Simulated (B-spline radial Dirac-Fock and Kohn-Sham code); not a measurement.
# Elastic scattering of 50 eV electrons by the free lawrencium atom

These are calculated numbers from a radial atomic solver; the model is relativistic (Dirac) partial waves in the static field of the Dirac-Fock atom with Furness-McCarthy exchange, without polarisation or absorption potentials. Below a few hundred eV the neglected polarisation potential matters, most of all at small angles.

Input file task.json (cfg lists n, l and occupation; rrms is the nuclear radius in fm):

```json
{"items": [{
  "Z": 103,
  "q": 0,
  "cfg": [[1, 0, 2], [2, 0, 2], [2, 1, 6], [3, 0, 2], [3, 1, 6], [3, 2, 10], [4, 0, 2], [4, 1, 6], [4, 2, 10], [4, 3, 14], [5, 0, 2], [5, 1, 6], [5, 2, 10], [5, 3, 14], [6, 0, 2], [6, 1, 6], [7, 0, 2], [7, 1, 1]],
  "A": 266,
  "rrms": 5.9465,
  "do": "elastic",
  "energies": [[50, 0]],
  "theta": [0, 1, 2, 3, 5, 7, 10, 15, 20, 25, 30, 40, 50, 60, 70, 80, 90, 100, 110, 120, 130, 140, 150, 160, 170, 180]
}]}
```

Command: `python xray2_run.py task.json out`

| θ (°) | dσ/dΩ (a₀²/sr) | Sherman function |
| --- | --- | --- |
| 0 | 218 | 0.000 |
| 1 | 217 | 0.000 |
| 2 | 213 | 0.001 |
| 3 | 207 | 0.001 |
| 5 | 191 | 0.002 |
| 7 | 168 | 0.003 |
| 10 | 131 | 0.006 |
| 15 | 77.0 | 0.015 |
| 20 | 42.1 | 0.034 |
| 25 | 23.4 | 0.065 |
| 30 | 14.2 | 0.103 |
| 40 | 6.64 | 0.162 |
| 50 | 3.10 | 0.188 |
| 60 | 0.934 | 0.186 |
| 70 | 0.179 | -0.602 |
| 80 | 0.388 | -0.750 |
| 90 | 0.721 | -0.548 |
| 100 | 0.773 | -0.538 |
| 110 | 0.647 | -0.539 |
| 120 | 0.461 | -0.479 |
| 130 | 0.194 | -0.459 |
| 140 | 0.00894 | -0.657 |
| 150 | 0.357 | 0.041 |
| 160 | 1.46 | 0.001 |
| 170 | 2.79 | -0.003 |
| 180 | 3.40 | 0.000 |

Q: What integrated cross sections go with this distribution?

A: The total elastic cross section is 65.3 a₀², the first transport cross section 11.5 a₀² and the second, weighted with (3/2) sin²θ, 18.0 a₀². The mean deflection is ⟨1 − cos θ⟩ = 0.176, and 5.9 % of the collisions scatter beyond 90°.

On this grid of angles the cross section has minima near 70°, 140°, from interference among the few low partial waves with large phase shifts.
